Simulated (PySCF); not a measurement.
Bonds (- single, = double, # triple, : aromatic): C1-N2 1.441 Å, N2-C3 1.442 Å, N2-Si4 1.726 Å, Si4-Se5 2.296 Å. C1 carries H6, H7, H8; C3 carries H9, H10, H11; Si4 carries H12, H13; Se5 carries H14.

Geometry: PBE0-D3(BJ)/def2-SVP; GIAO absolute shieldings from PySCF 2.14.0 with density-fitted response routines, gas phase, non-relativistic, averaged over equivalent atoms.

At LC-wPBE/pcSseg-1 (161 basis functions, 44 s wall time on 1 thread of an Intel Xeon Platinum 8259CL, shared host):
```
              atoms  σ (ppm)
              C1/C3    151.1
                 N2    256.8
                Si4    372.1
                Se5   2165.7
            H12/H13    26.19
H6/H7/H8/H9/H10/H11    28.82
                H14    30.74
```

Predict the values at OPBE/pcSseg-1 on the same geometry.

Results:


```csv
atoms,σ at OPBE/pcSseg-1,change
C1/C3,146.2,-4.9
N2,236.6,-20.2
Si4,378.2,+6.1
Se5,2123.5,-42.2
H12/H13,25.65,-0.54
H6/H7/H8/H9/H10/H11,28.59,-0.23
H14,30.66,-0.08
```

The largest change is at Se5 (selenium bonded to Si, H). Cost: 161 basis functions, 32 s wall time on 1 thread of an Intel Xeon Platinum 8259CL, shared host.

Relativistic effects, spin–orbit coupling among them, are left out; they matter for Se and for the light atoms bonded to it.
